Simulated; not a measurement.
C3H4O, SMILES `[CH2]C([CH2])=O` (charge 0, multiplicity 3).

Cartesian coordinates (Å):
```xyz
8

C     -1.2629    -0.0360     0.1091
C      0.0674     0.4849     0.0108
C      1.2059    -0.3739    -0.1183
O      0.2414     1.7377     0.0388
H     -2.0828     0.6602     0.2050
H     -1.4660    -1.0981     0.0900
H      1.1119    -1.4509    -0.1470
H      2.1851     0.0761    -0.1884
```
Charge 0, spin multiplicity 3.

Frozen-core energies in 6-31g from the program at a geometry from B3LYP-D3(BJ)/def2-TZVP; the HF reference has <S^2> = 2.21 and the T1 diagnostic is 0.028. The totals up to CCSDT add each level's correlation energy to the HF energy shown. The CCSDT(Q) total rests on a separate run's HF energy, -190.65896 Ha, so the last digit of the differences is not significant.

| level | energy (Ha) | difference from CCSDT(Q) (mHa) |
|---|---|---|
| HF | -190.65894 | 371.74 |
| MP2 | -190.97163 | 59.05 |
| CCSD | -191.01980 | 10.89 |
| CCSD(T) | -191.02854 | 2.14 |
| CCSDT | -191.02969 | 0.99 |
| CCSDT(Q) | -191.03068 | 0.00 |
